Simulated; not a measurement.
The input (input.yaml):

```yaml
crystal:
  periodic: [false, false, false]
  atoms:
    - { symbol: Al, position_ang: [0.0, 0.0, 0.0] }
    - { symbol: F, position_ang: [0.0, 0.0, 2.04] }
    - { symbol: "N", position_ang: [1.6627, 0.0, -0.96] }
    - { symbol: H, position_ang: [2.1293, -0.9179, -1.2118] }
    - { symbol: H, position_ang: [2.1141, 0.9179, -1.2382] }
    - { symbol: "N", position_ang: [-1.6627, 0.0, -0.96] }
    - { symbol: H, position_ang: [-2.3316, -0.8164, -0.8614] }
    - { symbol: H, position_ang: [-1.9118, 0.8164, -1.5886] }
    - { symbol: Cl, position_ang: [0.1134, 2.3983, 0.7978] }
    - { symbol: H, position_ang: [0.0568, 1.202, 1.9224] }
basis:
  gaussian: { orbitals: "6-31G*" }
hamiltonian:
  xc: hf
relax:
  f_tol: 0.15
  max_steps: 25
  restrain:
    - { distance: [0, 8], at: 2.23, k: 30.0 }
    - { distance: [9, 1], at: 0.92, k: 30.0 }
    - { distance: [0, 1], at: 2.89, k: 30.0 }
    - { distance: [9, 8], at: 2.57, k: 30.0 }
```

Run as:

```bash
$ dft run input.yaml --threads 1 --pin off --max-ram 2048MiB --backend cpu --events-out ev --progress --plain --runs-dir out
```

Hardware: 1 thread of Intel(R) Xeon(R) Platinum 8488C (Sapphire Rapids), on a shared host.

**Question.** Roughly how long does this run take, and how much memory?

**Answer.** 31 s, with a peak of 0.2 GiB, for 11 ionic steps.
